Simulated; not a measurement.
Reactions of C$_{2}$H$_{7}$FOSi, SMILES `COC[SiH2]F`.

Isolated molecules relaxed with PBE0-D4/def2-TZVP; ΔE leaves out vibrations. CCSD(T)/CBS is the MP2 limit (def2-TZVPP, def2-QZVPP) plus CCSD(T) − MP2 in def2-TZVPP, frozen cores. This one scheme is used for every species. DFT in def2-TZVPP. No spin–orbit coupling; open shells (•) take unrestricted orbitals. One conformer a species, not always the lowest.

```
                                                          reaction  CCSD(T)/CBS(def2) (eV)
                          `COC[SiH2]F` → dimethyl ether + `F[SiH]`                       ?
                            `COC[SiH2]F` + H₂ → `C[SiH2]F` + CH₃OH                       ?
                            `COC[SiH2]F` → `[CH2]OC`• + `F[SiH2]`•                    3.68
`COC[SiH2]F` + `C=C[SiH2]O` → `C=C[SiH2]O[SiH2]F` + dimethyl ether                   -1.59
                          `COC[SiH2]F` + H–F → `FC[SiH2]F` + CH₃OH                    0.19
                                  `COC[SiH2]F` → `COCF` + `[SiH2]`                    4.05
                           `COC[SiH2]F` + PH₃ → `COC[SiH2]P` + H–F                    1.06
                  `COC[SiH2]F` + NH₃ → `N[SiH2]F` + dimethyl ether                   -0.95
                 `COC[SiH2]F` + `C=NBF` → `C=NB(C)F` + `OC[SiH2]F`                   -0.98
                    `COC[SiH2]F` → `[CH2]` (triplet) + `OC[SiH2]F`                       ?
```

Task: Fill in the missing values. (Best estimate.)

Result: the program gave: `COC[SiH2]F` → dimethyl ether + `F[SiH]`: +1.90 eV; `COC[SiH2]F` + H₂ → `C[SiH2]F` + CH₃OH: -1.34 eV; `COC[SiH2]F` → `[CH2]` (triplet) + `OC[SiH2]F`: +4.04 eV.

Largest T1 diagnostic: 0.016, for `[CH2]OC`•.

Wall-clock times of runs on species here (2 to 14 atoms): PBE0-D4/def2-TZVPP single point (22 runs), 0.05 to 5.5 s each on 2 to 4 threads, plus one NVIDIA H100 GPU for one of the runs; PBE0-D4/def2-TZVP vibrational analysis (20 runs), 0.15 s to 4 min each on 2 to 4 threads, plus one NVIDIA H100 GPU for one of the runs. They ran on various AMD EPYC, Arm Neoverse and Intel Xeon processors (where recorded). Some hosts and some GPUs were shared, so the times are rough. The program was a development build.
